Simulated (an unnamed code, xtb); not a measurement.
GFN2-xTB against PBE0-D3(BJ) for C4H4 (SMILES C=C1C=C1), multiplicity 1. Each level is taken at its own relaxed geometries (xtb for GFN2-xTB; the unnamed code for the rest; where no basis is named, def2-TZVP; correlated levels with the program's default frozen cores; DFT functionals carry a dispersion term only where D3 is named).

The structure compared is the lowest at PBE0-D3(BJ) among those that both levels reach and that pass the checks made (modes over 15 cm⁻¹, clear bonding, no singlet with degenerate open orbitals and, where defined, T1 under 0.022 for singlets or 0.03 for open shells and <S²> within 0.1 of the pure value). Its geometry at PBE0-D3(BJ):

```xyz
8

C      1.4687     0.0000     0.0000
C      0.1443     0.0000     0.0000
C     -1.1284     0.6566     0.0000
C     -1.1284    -0.6566     0.0000
H      2.0230    -0.9292     0.0000
H      2.0230     0.9292     0.0000
H     -1.7011     1.5699     0.0000
H     -1.7011    -1.5699     0.0000
```
Charge 0, spin multiplicity 1.

```
quantity                               GFN2-xTB  PBE0-D3(BJ)    MP2  GFN2-xTB − PBE0-D3(BJ)
-------------------------------------  --------  -----------  -----  ----------------------
shortest C–C bond (Å)                     1.309        1.313  1.325                  -0.004
longest C–C bond (Å)                      1.450        1.432  1.442                  +0.018
mean C–H bond (Å)                         1.070        1.080  1.079                  -0.010
highest mode (cm⁻¹)                        3228         3301   3314                     -73
harmonic zero-point energy (kcal/mol)     37.31        38.29  38.18                   -0.98
```

The ab initio and DFT runs are restricted. MP2 started from a stationary point reached with PBE0-D3(BJ)/def2-TZVP. Only some starts were tried; other isomers or loose complexes may lie lower. Modes are matched by rank, not by symmetry. 

PBE0-D3(BJ) is itself an approximate functional, so these are differences between two approximations. Differences are taken before rounding.
Bonds are judged by distance (1.2 times the sum of covalent radii, 1.32 for bridging hydrogen, 1.5 where pieces are held stiffly; atoms across a flat four-ring of two O, N, S or halogen bridges, and doubly bridged s-block atoms, are not joined).
